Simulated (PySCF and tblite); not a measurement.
4 regioisomers of C₅H₅NS₂:

```csv
isomer,SMILES
A,[CH2:1]=[CH:2][c:3]1[n:4][s:5][cH:6][c:7]1[SH:8]
B,[CH2:1]=[CH:2][c:3]1[s:4][n:5][cH:6][c:7]1[SH:8]
C,[CH2:1]=[CH:2][c:3]1[cH:4][n:5][s:6][c:7]1[SH:8]
D,[CH2:1]=[CH:2][c:3]1[cH:4][c:5]([SH:6])[s:7][n:8]1
```

Each isomer is a Boltzmann average at 298.15 K over at most 4 conformers: GFN2-xTB geometries, energies PBE0/pcSseg-1 (D3(BJ) added where defined), GIAO shieldings PBE0/pcSseg-1, GFN2-xTB thermal terms. Programs: PySCF with density fitting and tblite.

What shifts does each isomer give (ppm; of two unlike H on one atom, a is the less shielded)?


A: ¹H (against TMS): 7.86 (H6, 1H), 7.01 (H1a, 1H), 6.99 (H2, 1H), 5.94 (H1b, 1H). ¹³C (against TMS): 163.3 (C3), 148.8 (C6), 133.4 (C2), 131.3 (C7), 128.9 (C1). ¹⁵N (against NH3): 331.4 (N4).

B: ¹H (against TMS): 7.93 (H6, 1H), 6.93 (H2, 1H), 6.13 (H1a, 1H), 5.71 (H1b, 1H). ¹³C (against TMS): 163.8 (C3), 159.6 (C6), 132.0 (C2), 129.1 (C7), 123.4 (C1). ¹⁵N (against NH3): 341.6 (N5).

C: ¹H (against TMS): 8.43 (H4, 1H), 6.89 (H2, 1H), 6.09 (H1a, 1H), 5.75 (H1b, 1H). ¹³C (against TMS): 164.7 (C7), 159.0 (C4), 134.6 (C3), 133.4 (C2), 121.1 (C1). ¹⁵N (against NH3): 334.4 (N5).

D: ¹H (against TMS): 7.16 (H4, 1H), 7.04 (H2, 1H), 6.39 (H1a, 1H), 5.83 (H1b, 1H). ¹³C (against TMS): 170.4 (C3), 169.1 (C5), 139.5 (C2), 125.8 (C1), 122.2 (C4). ¹⁵N (against NH3): 329.1 (N8). H not on carbon is left out.

Other tautomers (keto or thione forms) aren't considered and may dominate. H on N, O and S are left out: they exchange, and hydrogen bonds move them by several ppm. Unscaled ¹⁵N shifts at such levels can be off by tens of ppm; differences between conformers or isomers are more reliable. Shifts are unscaled: against experiment ¹³C can be off by 15 ppm or more and ¹H by 0.8 ppm. The minima are those of GFN2-xTB; planar forms about aryl–S or allylic bonds may be saddles in DFT.


¹⁵N shifts are against a computed isolated NH3 molecule, about 20 ppm from the liquid.

Time and hardware: the run behind this (13 atoms in its input) needed 25 min of wall time on one thread of Intel Xeon at 2.5 GHz, with a peak memory of 0.91 GiB. The host was shared with other jobs.
